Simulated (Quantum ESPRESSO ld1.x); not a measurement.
Fm3+, configuration [Xe] 4f14 5d10 5f11 6s1.5 6p6 7s0.5 (fractional occupations, a model configuration).

All-electron calculation, scalar-relativistic Kohn-Sham, PBE, spin-unpolarised, spherical densities, point nucleus. Program: ld1.x of Quantum ESPRESSO 7.5.

Energy parts (hartree):
part                      energy
total                 -34730.736
kinetic                42686.721
electron-nucleus      -89512.420
Hartree                12644.713
exchange-correlation    -549.750

Orbitals (lengths in bohr, moments of r in powers of bohr; r(max) is where P^2 peaks):
orbital  occ.  eigenvalue (hartree)  r(max)   <1/r>      <r^2>
1s          2              -5256.20  0.0069   145.0  0.0002038
2s          2              -1016.61   0.042   34.17   0.003013
2p          6              -815.030   0.037   26.91   0.002845
3s          2              -264.196   0.120   12.46    0.01936
3p          6              -209.376   0.125   10.45    0.02161
3d         10              -168.330   0.103   9.593    0.01815
4s          2              -71.3514   0.266   5.454    0.08781
4p          6              -53.5377   0.290   4.666     0.1054
4d         10              -37.8980   0.292   4.208     0.1139
4f         14              -22.0815   0.249   3.869     0.1078
5s          2              -17.3343   0.542   2.523     0.3579
5p          6              -11.6298   0.611   2.137     0.4638
5d         10              -6.27163   0.678   1.797     0.6242
5f         11              -1.39114   0.821   1.260      1.322
6s        1.5              -3.39568    1.13   1.080      1.691
6p          6              -2.03762    1.37  0.8418      2.640
6d          0              -0.92073    1.90  0.5580      5.788
6f          0              -0.35967    4.13  0.2592      24.38
7s        0.5              -0.94329    2.64  0.4372      9.274
7p          0              -0.66546    3.38  0.3433      14.84

The highest occupied level is 7s at -25.668 eV. The density falls to 0.001 e/bohr^3 at r = 3.67 bohr. Summed over all electrons, <r^2> = 51.12 bohr^2, which gives a Langevin (diamagnetic) susceptibility term of -40.5 x 10^-6 cm^3/mol.

The calculation behind this took 0.91 s of wall time on one thread (processor not recorded).
